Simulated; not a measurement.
Reactions of C₄H₉FO, SMILES `CCCOCF`.

Program: an electronic-structure code. Geometries: PBE0-D4/def2-TZVP. ΔE: electronic, gas phase. CCSD(T)/CBS adds triple-zeta CCSD(T) − MP2 to the extrapolated MP2 energy (def2 sets, frozen cores). This one scheme is used for every species. DFT in def2-TZVPP. B3LYP here is the variant with VWN-RPA as its local correlation; programs differ in this. def2 core potentials past Kr. For Sc, W outer-core shells are correlated without core-valence functions, which leaves a few kJ/mol of doubt a bond. Scalar relativity is left out up to krypton. One conformer a species, not always the lowest. Close contacts that the SMILES don't draw, and that count in the energies: Al···F 2.00 Å in `FC[S][AlH2]`.

```json
{"reaction": "`CCCOCF` + `[AlH2][SH]` → `FC[S][AlH2]` + `CCCO`", "r2SCAN-D4 (kJ/mol)": "15", "B3LYP-D4 (kJ/mol)": "20", "ωB97X-V (kJ/mol)": "17", "ωB97M-V (kJ/mol)": "12", "CCSD(T)/CBS(def2) (kJ/mol)": "11"}
{"reaction": "`CCCOCF` + `[NH2][Sc]([OH])[OH]` → `C[O][Sc]([NH2])[OH]` + `CCOCF`", "r2SCAN-D4 (kJ/mol)": "46", "B3LYP-D4 (kJ/mol)": "42", "ωB97X-V (kJ/mol)": "47", "ωB97M-V (kJ/mol)": "50", "CCSD(T)/CBS(def2) (kJ/mol)": "51"}
{"reaction": "`CCCOCF` + CH₄ → `CCCOCC` + H–F", "r2SCAN-D4 (kJ/mol)": "9", "B3LYP-D4 (kJ/mol)": "7", "ωB97X-V (kJ/mol)": "7", "ωB97M-V (kJ/mol)": "4", "CCSD(T)/CBS(def2) (kJ/mol)": "-8"}
{"reaction": "`CCCOCF` → `COCCCF`", "r2SCAN-D4 (kJ/mol)": "37", "B3LYP-D4 (kJ/mol)": "33", "ωB97X-V (kJ/mol)": "35", "ωB97M-V (kJ/mol)": "35", "CCSD(T)/CBS(def2) (kJ/mol)": "35"}
{"reaction": "`CCCOCF` → `[CH]F` + `CCCO`", "r2SCAN-D4 (kJ/mol)": "395", "B3LYP-D4 (kJ/mol)": "373", "ωB97X-V (kJ/mol)": "380", "ωB97M-V (kJ/mol)": "370", "CCSD(T)/CBS(def2) (kJ/mol)": "369"}
{"reaction": "`CCCOCF` + NH₃ → `NCOCF` + `CC`", "r2SCAN-D4 (kJ/mol)": "11", "B3LYP-D4 (kJ/mol)": "10", "ωB97X-V (kJ/mol)": "11", "ωB97M-V (kJ/mol)": "13", "CCSD(T)/CBS(def2) (kJ/mol)": "18"}
{"reaction": "`CCCOCF` + NH₃ → `NCF` + `CCCO`", "r2SCAN-D4 (kJ/mol)": "1", "B3LYP-D4 (kJ/mol)": "0", "ωB97X-V (kJ/mol)": "1", "ωB97M-V (kJ/mol)": "0", "CCSD(T)/CBS(def2) (kJ/mol)": "1"}
{"reaction": "`CCCOCF` + `[O]=[W]([OH])([F])=[S]` → `C[O][W](=[O])([F])=[S]` + `CCOCF`", "r2SCAN-D4 (kJ/mol)": "37", "B3LYP-D4 (kJ/mol)": "30", "ωB97X-V (kJ/mol)": "37", "ωB97M-V (kJ/mol)": "40", "CCSD(T)/CBS(def2) (kJ/mol)": "40"}
```

Largest T1 diagnostic: 0.023, for `[O]=[W]([OH])([F])=[S]`.

Wall-clock times of runs on species here (2 to 18 atoms): PBE0-D4/def2-TZVPP single point (18 runs), 0.15 to 5.5 s each on 2 to 8 threads, plus one NVIDIA H100 GPU for 2 of the runs; wB97X-V/def2-TZVPP single point (18 runs), 0.4 to 13 s each on 2 to 8 threads, plus one NVIDIA H100 GPU for 2 of the runs; wB97M-V/def2-TZVPP single point (18 runs), 0.55 to 20 s each on 2 to 8 threads, plus one NVIDIA H100 GPU for 2 of the runs; PBE0-D4/def2-TZVP vibrational analysis (16 runs), 1.2 s to 4.2 min each on 2 to 8 threads, plus one NVIDIA H100 GPU for one of the runs. They ran on various AMD EPYC, Arm Neoverse and Intel Xeon processors (where recorded). Some hosts and some GPUs were shared, so the times are rough. The program was a development build.
